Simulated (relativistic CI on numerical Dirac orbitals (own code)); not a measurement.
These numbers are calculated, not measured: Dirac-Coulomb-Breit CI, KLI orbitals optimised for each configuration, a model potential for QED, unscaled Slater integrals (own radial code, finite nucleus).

The strongest absorption lines from the ground level of an ion, among the configurations computed and to levels below about 297 eV (vacuum wavelength in Å, gf): 42.180 (1), 42.537 (24), 42.629 (9.5), 42.629 (28), 42.773 (5.7), 52.647 (2.7), 53.413 (1.9), 53.853 (1.5).

Which ion is it?
A. Fl42+
B. Rg37+
C. Fl40+
D. Fl38+

C. Fl40+ has 74 electrons and the ground level 5s²5p⁶5d⁶ ³F4; the strongest line goes to 5s²5p⁶5d⁵5f ³G°5. The pattern of lines fixes the number of electrons, and along that sequence the line energies rise steadily with the charge (about as its square where n changes within one kind of shell, about linearly where n is kept but much faster in heavy ions where fine structure, which grows about as Z⁴, sets the gap, and irregularly where shells cross), which fixes Z. Configurations outside the model, such as inner-shell arrays, can give stronger lines. At this charge energies of transitions that change n are usually good to better than 1 %, and those within a shell (Δn = 0) to a few per cent. Terms inside the open d or f shell come out 10 to 20 % too wide with unscaled integrals.

LS names give the leading component of a level, which can be under half, so a name can repeat, a term be missing and a line seem to break the LS rules.

Timing: the calculation behind this needed 2.7 s of wall time on one thread (processor not recorded).
